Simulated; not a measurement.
One start relaxed at several levels (unnamed code in def2-TZVP with def2 ECPs; PBE unrestricted, r2SCAN unrestricted, B3LYP (VWN5) unrestricted, PBE0 unrestricted): WF6, multiplicity 1.

```xyz
7

W     -0.0054    -0.0243     0.0128
F      1.1000    -0.4476    -1.3325
F     -1.1082     0.4349     1.3651
F     -1.1398     0.8161    -1.1937
F     -0.8851    -1.6016    -0.1989
F      0.8932     1.6040     0.1282
F      1.1454    -0.7814     1.2189
```
Charge 0, spin multiplicity 1.

Bonds are judged by distance (1.2 times the sum of covalent radii, 1.32 for bridging hydrogen, 1.5 where pieces are held stiffly; atoms across a flat four-ring of two O, N, S or halogen bridges, and doubly bridged s-block atoms, are not joined).

```
level         first stationary point  lowering from it (kcal/mol)         final structure  point group  F–W bonds (Å)  lowest mode (cm⁻¹)  rough cost (core-s, shared machine)
------------  ----------------------  ---------------------------  ----------------------  -----------  -------------  ------------------  -----------------------------------
PBE                          minimum                          0.0  same bonds, octahedral           Oh          1.858                 134                                  300
r2SCAN                       minimum                          0.0  same bonds, octahedral           Oh          1.843                 134                                  600
B3LYP (VWN5)                 minimum                          0.0  same bonds, octahedral           Oh          1.846                 136                                  600
PBE0                         minimum                          0.0  same bonds, octahedral           Oh          1.834                 136                                  600
```

No other multiplicity that converged ends lower. At the end point <S²> = 0.00. Spin–orbit coupling is left out, which matters for heavy atoms.
